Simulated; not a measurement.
Neutral mercury, configuration [Xe] 4f14 5d10 6s1 6d1 (not the ground configuration). Calculated with a radial shooting solver on a logarithmic mesh with Libxc functionals: Dirac Kohn-Sham, B86b exchange with PBE correlation, spin-unpolarised, spherical densities, finite nucleus; open shells are shared between the two j in proportion to 2j + 1; Fermi nuclear charge, rms radius 5.4648 fm.

Unscreened Slater integrals over Kohn-Sham orbitals (cm^-1). Large and small components are both included.

F0(6d5/2,6d5/2): 19414
F2(6d5/2,6d5/2): 10368
F4(6d5/2,6d5/2): 6815.1
F0(6d5/2,6d3/2): 19524
F2(6d5/2,6d3/2): 10392
G2(6d5/2,6d3/2): 10390
G4(6d5/2,6d3/2): 6820.3
F0(6d5/2,6s1/2): 24889
G2(6d5/2,6s1/2): 752.61
F0(6d5/2,5d5/2): 25111
F2(6d5/2,5d5/2): 1601.0
F4(6d5/2,5d5/2): 416.59
G0(6d5/2,5d5/2): 244.51
G2(6d5/2,5d5/2): 272.17
G4(6d5/2,5d5/2): 210.08
F0(6d3/2,6d3/2): 19639
F2(6d3/2,6d3/2): 10419
F0(6d3/2,6s1/2): 25262
G2(6d3/2,6s1/2): 890.76
F0(6d3/2,5d5/2): 25481
F2(6d3/2,5d5/2): 1667.4
G2(6d3/2,5d5/2): 260.49
G4(6d3/2,5d5/2): 203.47
F0(6s1/2,6s1/2): 78562
F0(6s1/2,5d5/2): 92989
G2(6s1/2,5d5/2): 22699
F0(5d5/2,5d5/2): 133040
F2(5d5/2,5d5/2): 68121
F4(5d5/2,5d5/2): 44857

Run time: the calculation behind this took 0.19 s of wall time on one thread (processor not recorded).
